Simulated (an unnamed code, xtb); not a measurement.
Molecule: ZrF (charge 0, doublet). The spin state was set by rule; other spins were not relaxed. SMILES: [F][Zr]

Atoms: Zr1, F2. Bonds: Zr1-F2.

Optimised bond lengths (Å) and angles (degrees) at several levels: GFN2-xTB with xtb; HF/def2-TZVP with the unnamed code; SVWN5/def2-TZVP with the unnamed code; r2SCAN/def2-TZVP with the unnamed code; MP2/def2-TZVP with the unnamed code. The HF, DFT and MP2 runs are unrestricted, and their determinants are spin-contaminated rather than pure doublets: ⟨S²⟩ is 1.35 for HF, 0.96 for SVWN5, 1.42 for r2SCAN and 1.34 for the UHF reference of MP2. The lengths at these levels are those of the broken-symmetry solutions.

| coordinate | GFN2-xTB | HF/def2-TZVP | SVWN5/def2-TZVP | r2SCAN/def2-TZVP | MP2/def2-TZVP |
|---|---|---|---|---|---|
| Zr1-F2 | 2.281 | 1.894 | 1.835 | 1.866 | ___ |

Problem. Complete the blanks.

Solution. 
- Zr1-F2, MP2/def2-TZVP: 1.883
